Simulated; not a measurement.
All-electron atom: Pu3+ in [Rn] 5f5. Calculated with a radial shooting solver on a logarithmic mesh with Libxc functionals: scalar-relativistic Kohn-Sham, r2SCAN, spin-polarised, spherical densities, finite nucleus; open shells are filled with parallel spins first (spin-orbit coupling, left out, can overturn this in heavy ions); meta-GGA in the generalised Kohn-Sham scheme; Fermi nuclear charge, rms radius 5.8948 fm. Some entries of the table are withheld. Estimate them.

| orbital | occ. | eigenvalue (eV) | <r^2> (bohr^2) | <r> (bohr) |
|---|---|---|---|---|
| 1s down | 1 | -122337.6 | 0.0002464 | 0.01322 |
| 1s up | 1 | -122337.6 | 0.0002464 | 0.01322 |
| 2s down | 1 | -23122.93 | 0.003668 | 0.05548 |
| 2s up | 1 | -23122.92 | 0.003668 | 0.05548 |
| 2p down | 3 | -19078.30 | 0.003317 | 0.05199 |
| 2p up | 3 | -19078.30 | 0.003317 | 0.05200 |
| 3s up | 1 | -5914.010 | 0.02347 | 0.1431 |
| 3s down | 1 | -5913.253 | 0.02347 | 0.1431 |
| 3p up | 3 | -4793.124 | 0.02538 | 0.1478 |
| 3p down | 3 | -4792.335 | 0.02538 | 0.1478 |
| 3d up | 5 | -3847.383 | 0.02120 | 0.1347 |
| 3d down | 5 | -3846.787 | 0.02120 | 0.1347 |
| 4s up | 1 | -1553.899 | 0.1078 | 0.3092 |
| 4s down | 1 | -1553.539 | 0.1078 | 0.3092 |
| 4p up | 3 | -1186.695 | 0.1263 | 0.3336 |
| 4p down | 3 | -1186.461 | 0.1264 | 0.3337 |
| 4d up | 5 | -825.5295 | 0.1377 | 0.3460 |
| 4d down | 5 | -825.2419 | 0.1377 | 0.3460 |
| 4f up | 7 | -447.5898 | 0.1355 | 0.3406 |
| 4f down | 7 | -446.9644 | 0.1354 | 0.3405 |
| 5s up | 1 | -369.9343 | 0.4607 | 0.6422 |
| 5s down | 1 | -367.7374 | 0.4577 | 0.6401 |
| 5p up | 3 | -255.9815 | 0.5858 | 0.7228 |
| 5p down | 3 | -252.8623 | 0.5813 | 0.7198 |
| 5d up | 5 | -137.0477 | 0.8075 | 0.8435 |
| 5d down | 5 | -133.1079 | 0.8026 | 0.8404 |
| 6s up | 1 | -77.6769 | (1) | 1.399 |
| 6s down | 1 | -74.2791 | (2) | 1.420 |
| 6p up | 3 | -49.3197 | 3.220 | 1.697 |
| 6p down | 3 | -46.9374 | 3.343 | 1.728 |
| 5f up | 5 | -29.5200 | 1.956 | 1.275 |
| 5f down | 0 | -25.5241 | 2.085 | 1.309 |

Answer. 
(1) 6s up <r^2> (bohr^2): 2.184
(2) 6s down <r^2> (bohr^2): 2.253

Time and hardware: the run behind this took 0.39 s of wall time on one thread of Arm Neoverse N1. The host was shared, so the time is rough.
